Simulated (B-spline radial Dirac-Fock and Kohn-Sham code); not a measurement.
EELS cross sections of the Ac O1 edge

System: the Ac atom, configuration 1s2 2s2 2p6 3s2 3p6 3d10 4s2 4p6 4d10 4f14 5s2 5p6 5d10 6s2 6p6 6d1 7s2. Model: the first Born approximation with generalised oscillator strengths from a Dirac-Hartree-Slater potential (longitudinal and transverse terms; continuum final states only, so no white lines or fine structure). Program: a B-spline atomic structure program. The edge is taken at 272.0 eV (tabulated value).

Input of the calculation (task.json; shells as n, l, electrons):

```json
{"items": [{
  "Z": 89,
  "q": 0,
  "cfg": [[1, 0, 2], [2, 0, 2], [2, 1, 6], [3, 0, 2], [3, 1, 6], [3, 2, 10], [4, 0, 2], [4, 1, 6], [4, 2, 10], [4, 3, 14], [5, 0, 2], [5, 1, 6], [5, 2, 10], [6, 0, 2], [6, 1, 6], [6, 2, 1], [7, 0, 2]],
  "A": 227,
  "rrms": 5.6697,
  "do": "eels",
  "beams": [[60, 5], [60, 20], [80, 5], [80, 10], [100, 10], [100, 20], [120, 50], [120, 100], [200, 5], [200, 10], [200, 20], [200, 50], [300, 10], [300, 20]],
  "edges": {"O1": 272.0}
}]}
```

Command: `python xray2_run.py task.json out`

Partial cross sections σ(β, Δ) in barn, integrated over a window Δ above the edge and up to the collection semi-angle β, for parallel illumination:

```
E₀ (kV)  β (mrad)  Δ = 25 eV  Δ = 50 eV  Δ = 100 eV  Δ = 200 eV  Δ = 300 eV
     60         5          ?          ?           ?           ?           ?
     60        20        276        495         823        1240        1480
     80         5       93.1        169         282         417         488
     80        10        156        283         479         727         868
    100        10        149        270         459         699         839
    100        20        255        453         743        1100        1320
    120        50        736       1350        2280        3320        3800
    120       100        804       1500        2630        4140        5010
    200         5       89.2        163         279         427         513
    200        10        134        243         410         626         758
    200        20        271        478         766        1090        1280
    200        50        579       1070        1870        2890        3430
    300        10        137        246         410         619         748
    300        20        306        544         878        1230        1420
```

Q: Give the row for 60 kV and 5 mrad.

A: 91.3 b for 25 eV, 164 b for 50 eV, 273 b for 100 eV, 397 b for 200 eV, 460 b for 300 eV.
